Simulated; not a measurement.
Reactions of CH8GeSSi, SMILES `CS[SiH2][GeH3]`.

Calculated with an electronic-structure code (gas phase, PBE0-D4/def2-TZVP geometries, no zero-point term in ΔE). CCSD(T)/CBS adds triple-zeta CCSD(T) − MP2 to the extrapolated MP2 energy (def2 sets, frozen cores). This one scheme is used for every species. DFT in def2-TZVPP. For Br, Ge outer-core shells are correlated without core-valence functions, which leaves a few kJ/mol of doubt a bond. Scalar relativity is left out up to krypton. One conformer a species, not always the lowest. Close contacts that the SMILES don't draw, and that count in the energies: Br···B 2.32 Å in `BCBr`.

| reaction | r2SCAN-D4 (kJ/mol) | HF/CBS(def2) (kJ/mol) | PBE-D4 (kJ/mol) |
| --- | --- | --- | --- |
| `CS[SiH2][GeH3]` + H₂O → `CS[SiH2]O` + GeH₄ | -83 | -110 | -67 |
| `CS[SiH2][GeH3]` → `[CH3][GeH]([SiH3])[SH]` | -34 | -39 | -31 |
| `CS[SiH2][GeH3]` + HCl → `Cl[SiH2][GeH3]` + CH₃SH | -33 | -53 | -27 |
| `CS[SiH2][GeH3]` + `BCBr` → `B[CH]([GeH3])Br` + `CS[SiH3]` | 41 | 19 | 49 |
| `CS[SiH2][GeH3]` + `C=C[SiH3]` → `C=[C]([SiH3])[GeH3]` + `CS[SiH3]` | 32 | 22 | 37 |
| `CS[SiH2][GeH3]` + `N[Si](N)(F)F` → `CN[Si](N)(F)F` + `S[SiH2][GeH3]` | 30 | 21 | 29 |
| `CS[SiH2][GeH3]` + H₂ → `[SiH3][GeH3]` + CH₃SH | 41 | 6 | 42 |
| `CS[SiH2][GeH3]` → `CS[SiH3]` + `[GeH2]` | 205 | 146 | 195 |
| `CS[SiH2][GeH3]` → `C[SiH2][GeH2][SH]` | -44 | -47 | -41 |
| `CS[SiH2][GeH3]` + `NCS` → `NC[S][GeH3]` + `CS[SiH3]` | -35 | -46 | -28 |

Task: Give the CCSD(T)/CBS values in the same order. (Estimate.)

Result: The calculation gave: -79, -37, -32, 33, 25, 30, 38, 190, -44, -35 kJ/mol.

Largest T1 diagnostic: 0.012, for `C=[C]([SiH3])[GeH3]`.

Wall-clock times of runs on species here (2 to 12 atoms): PBE-D4/def2-TZVPP single point (22 runs), 0.1 to 11 s each; r2SCAN-D4/def2-TZVPP single point (22 runs), 0.2 to 16 s each; PBE0-D4/def2-TZVP relaxation (22 runs), 0.15 s to 1.8 min each; PBE0-D4/def2-TZVP vibrational analysis (18 runs), 0.15 s to 6.4 min each. They ran on 2 to 4 threads of various AMD EPYC, Arm Neoverse and Intel Xeon processors (where recorded). Some hosts were shared, so the times are rough. The program was a development build.
